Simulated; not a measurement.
Reactions of `[BH2][Zn][NH2]`.

Program: an electronic-structure code. Geometries: PBE0-D4/def2-TZVP. ΔE: electronic, gas phase. CCSD(T)/CBS is the MP2 limit (def2-TZVPP, def2-QZVPP) plus CCSD(T) − MP2 in def2-TZVPP, frozen cores. This one scheme is used for every species. Functionals use def2-TZVPP. Scalar relativity is left out up to krypton. One conformer a species, not always the lowest. Close contacts that the SMILES don't draw, and that count in the energies: O···B 1.66 Å in `BC(=O)N=C`.

| reaction | CCSD(T)/CBS(def2) (kJ/mol) |
| --- | --- |
| `[BH2][Zn][NH2]` + `C=NC=O` → `BC(=O)N=C` + `[NH2][ZnH]` | ? |
| `[BH2][Zn][NH2]` + `CBS` → `BSBC` + `[NH2][ZnH]` | -89 |
| `[BH2][Zn][NH2]` + `CC` → `[BH2][Zn][CH2]C` + NH₃ | 61 |
| `[BH2][Zn][NH2]` + H₂O → `[BH2][Zn][OH]` + NH₃ | -31 |
| `[BH2][Zn][NH2]` + H–F → `[BH2][Zn][F]` + NH₃ | -72 |
| `[BH2][Zn][NH2]` + `O[SiH3]` → `[NH2][Zn][O][SiH3]` + BH₃ | -76 |
| `[BH2][Zn][NH2]` + H₂O → `[NH2][Zn][OH]` + BH₃ | ? |
| `[BH2][Zn][NH2]` + `OCF` → `[NH2][Zn][O]CF` + BH₃ | -66 |

**Question.** Fill in the missing values. (An estimate is asked.)

**Answer.** The calculation gave: `[BH2][Zn][NH2]` + `C=NC=O` → `BC(=O)N=C` + `[NH2][ZnH]`: -13.9 kJ/mol; `[BH2][Zn][NH2]` + H₂O → `[NH2][Zn][OH]` + BH₃: -48.5 kJ/mol.

Largest T1 diagnostic: 0.018, for `BC(=O)N=C`.

Wall-clock times of runs on species here: PBE0-D4/def2-TZVP vibrational analysis (18 runs), 0.8 s to 1.9 min each. They ran on 2 to 4 threads of various AMD EPYC, Arm Neoverse and Intel Xeon processors (where recorded), plus one NVIDIA H100 GPU for one of the runs. Some shared hosts and GPUs; development build.
